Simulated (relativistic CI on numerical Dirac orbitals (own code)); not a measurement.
**Ac XVI: q coefficients and field-shift factors**

Computed by Dirac-Coulomb-Breit CI, orbitals from a KLI potential per configuration, derivatives by finite differences, unscaled Slater integrals, QED left out (own radial code, finite nucleus).

CI space (outside the closed core [Kr] 4d10 4f14): 5s2 5p6 5d6, 5s2 5p6 5d5 5f, 5s2 5p6 5d5 6s, 5s2 5p4 5d8, 5s2 5p6 5d4 6s2, 5s 5p6 5d7, 5p6 5d8, 5s 5p6 5d5 6s2. Levels of other configurations are missing.

With x = (α/α₀)² − 1 an excitation energy changes as ω = ω₀ + qx; K = 2q/ω₀ is the relative enhancement. Terms are leading LS components, so labels can repeat. The field-shift factor is F = δν/δ⟨r²⟩ for the transition from the lowest level.

Lowest level 5s2 5p6 5d6 5D_4.

```csv
Level,ω₀ (cm⁻¹),q (cm⁻¹),K,F (GHz/fm²)
5s2 5p6 5d6 3P_2,10581.5,-36.54,-0.00691,-0.616
5s2 5p6 5d6 3P_0,31775.8,11320,0.713,2.25
5s2 5p6 5d6 5D_3,44781.7,55930,2.5,5.81
5s2 5p6 5d6 5D_1,51141.0,56190,2.2,5.92
5s2 5p6 5d6 5D_4,52639.9,47820,1.82,5.5
5s2 5p6 5d6 3G_5,66929.6,50650,1.51,5.85
5s2 5p6 5d6 3H_6,68727.7,51190,1.49,5.67
5s2 5p6 5d6 3F_2,73644.8,52500,1.43,4.79
5s2 5p6 5d6 3F_3,76057.7,53670,1.41,6.68
5s2 5p6 5d6 3D_2,91729.8,71010,1.55,8.6
5s2 5p6 5d6 3P_0,93133.5,46750,1,5.75
5s2 5p6 5d6 3D_1,94594.2,57710,1.22,7.68
5s2 5p6 5d6 3G_4,96436.4,59180,1.23,7.32
```

At this charge energies of transitions that change n are usually good to better than 1 %, and those within a shell (Δn = 0) to a few per cent. Terms inside the open d or f shell come out 10 to 20 % too wide with unscaled integrals. Levels and lines within the n = 5 or 6 shells can be off by up to 10 % or somewhat more, and those that change n by about 2 %, since core polarisation is missing.
